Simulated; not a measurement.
A search over several starts for the lowest SCF solution of C4H2Na2⁺, that is (NaCCH)2 ring with one electron fewer at the given spin, in a small basis.

```yaml
crystal:
  periodic: [false, false, false]
  atoms:
    - {symbol: Na, position_ang: [0.773664, -1.072655, -0.769698]}
    - {symbol: C, position_ang: [1.581049, 0.518444, 0.818062]}
    - {symbol: C, position_ang: [1.835100, 1.398847, 1.658518]}
    - {symbol: Na, position_ang: [-0.771471, 1.081151, 0.760043]}
    - {symbol: C, position_ang: [-1.579680, -0.513029, -0.824220]}
    - {symbol: C, position_ang: [-1.835899, -1.401979, -1.654965]}
    - {symbol: H, position_ang: [2.164763, 2.128104, 2.383085]}
    - {symbol: H, position_ang: [-2.167537, -2.138894, -2.370826]}
basis:
  gaussian: {orbitals: def2-SVP}
total_charge: 1
magnetization: {spin_polarized: true, initial_magnetization: 1}
hamiltonian: {xc: pbe0, dispersion: d4}
output: {orbitals: {seedname: orbitals}}
```

```sh
$ dft run in.yaml --threads 4 --pin off --events-out ev --progress --plain --max-ram 3916MiB
```

Shortened log:

```
Functional definition: PBE0
956 factors; integrals over basis functions are off by at most 1.2e-3 eV
mean field evaluation 1: about -12974.4600 eV, gradient 4.0e1 eV
mean field evaluation 2: about -12973.6709 eV, gradient 4.1e1 eV
mean field evaluation 4: about -12984.1700 eV, gradient 2.4e0 eV
mean field evaluation 8: about -12984.4025 eV, gradient 6.6e-1 eV
mean field evaluation 16: about -12984.4056 eV, gradient 1.7e-3 eV
mean field evaluation 32: about -12984.4056 eV, gradient 7.1e-5 eV
mean field evaluation 64: about -12984.2829 eV, gradient 6.3e-1 eV
mean field -12984.40564945 eV, -477.1681064709 hartree, gradient 1.1e-5 eV, S^2 0.755051; 6 other end points of the search recorded, 0 dependent functions left out
reference -12984.40569627 eV, -477.1681081917 hartree; 24, 23 occupied and 72, 73 virtual orbitals, 956 factors
Total energy: -12984.52804305 eV, -477.1726043529 hartree
```

Run time 15 s (4 threads of Intel Xeon on a shared host).
